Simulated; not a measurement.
Values are calculated unless marked as measured or tabulated.
Dispersion coefficients C6 (hartree bohr^6) between ground-configuration atoms and ions, from the Casimir-Polder integral (3/pi) of alpha_A(iw) alpha_B(iw). Level of theory: scalar-relativistic Kohn-Sham, LDA (Slater exchange, Perdew-Wang correlation), spin-unpolarised, spherical densities, finite nucleus; Fermi nuclear charge, rms radius of each element as measured or else 0.836 A^(1/3) + 0.57 fm (a radial shooting solver on a logarithmic mesh with Libxc functionals). Response by self-consistent Sternheimer equations with the Hartree and adiabatic LDA kernel, the relativistic mass of each level held fixed and spin-orbit coupling left out. For heavy and open-shell atoms this level of theory can miss by tens of per cent.

\begin{tabular}{lrrrrrrr}
C6 & Zn+ & Cr & Sr+ & Rf+ & Lr2+ & Dy & Dy+ \\ \hline
Zn+ & 65.45 &  &  &  &  &  &  \\
Cr & 191.2 & 640.2 &  &  &  &  &  \\
Sr+ & 188.8 & 638.5 & 638.3 &  &  &  &  \\
Rf+ & 173.4 & 515.4 & 509.3 & 460.5 &  &  &  \\
Lr2+ & 101.9 & 288.6 & 285.2 & 268.8 & 160.9 &  &  \\
Dy & 336.7 & 1160 & 1160 & 910.7 & 505.6 & 2114 &  \\
Dy+ & 174.9 & 568.0 & 566.1 & 469.3 & 266.8 & 1024 & 508.1 \\
\end{tabular}

Static polarisabilities (bohr^3): Zn+ ([Ar] 3d10 4s1) 15.67, Cr ([Ar] 3d5 4s1) 75.28, Sr+ ([Kr] 5s1) 78.27, Rf+ ([Rn] 5f14 6d1 7s2) 44.13, Lr2+ ([Rn] 5f14 7s1) 22.65, Dy ([Xe] 4f10 6s2) 145.4, Dy+ ([Xe] 4f10 6s1) 62.52. The combination rule 2 Ca Cb / ((alpha_b/alpha_a) Ca + (alpha_a/alpha_b) Cb) gives 507.9 for Rf+-Cr, against 515.4 from the integral.

Cost: 7 timed runs behind this took 0.43 to 1.4 s of wall time each (median 0.89 s), on one thread (processor not recorded).
